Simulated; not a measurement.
Results of a calculation; reference values are marked as such.
Li2+, 1 electrons, occupied as 1s1. Level of theory: scalar-relativistic Kohn-Sham, LDA (Slater exchange, VWN5 correlation), spin-unpolarised, spherical densities, point nucleus; without spin polarisation the odd electron is poorly described (a radial shooting solver on a logarithmic mesh with Libxc functionals).

Unscreened Slater integrals over Kohn-Sham orbitals (hartree). Empty in this configuration: 2s.

integral      value
F0(1s,1s)    1.8075
F0(1s,2s)   0.54936
G0(1s,2s)  0.051984
F0(2s,2s)   0.39142

The run behind this took 0.03 s on one thread of AMD EPYC 7R43. The host was shared with other jobs.
